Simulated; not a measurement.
Basis-set series for `[CH3][Sn-]1[O]C=CC=[O+]1`. The species carries charge 0 and has multiplicity 1. Sn takes the def2 core potential. The geometry is a stationary point of PBE0-D4/def2-TZVP.

| functional | basis | functions | energy (Eh) | HOMO (eV) | LUMO (eV) |
| --- | --- | --- | --- | --- | --- |
| PBE0-D4 | def2-TZVPP | 320 | -520.60449 | -6.04 | -1.88 |
| PBE0-D4 | def2-QZVPP | 604 | -520.62305 | -6.06 | -1.92 |
| ωB97M-V | def2-TZVPP | 320 | -520.78077 | -8.11 | 0.24 |
| ωB97M-V | def2-QZVPP | 604 | -520.79840 | -8.13 | 0.18 |

Problem. Give the rows for def2-SVP. (Best estimate.)

Solution. The calculation gave: 
```json
{"functional": "PBE0-D4", "basis": "def2-SVP", "functions": "140", "energy (Eh)": "-520.24952", "HOMO (eV)": "-5.98", "LUMO (eV)": "-1.72"}
{"functional": "ωB97M-V", "basis": "def2-SVP", "functions": "140", "energy (Eh)": "-520.41317", "HOMO (eV)": "-8.04", "LUMO (eV)": "0.46"}
```

Positive LUMOs are unbound and depend on the basis.

Computed with an electronic-structure code.

Wall-clock times of runs on this molecule (13 atoms): PBE0-D4/def2-SVP single point, 1.9 s; PBE0-D4/def2-TZVP vibrational analysis, 6.7 min. They ran on 4 threads of Arm Neoverse V2. The hosts were shared, so the times are rough. The program was a development build.
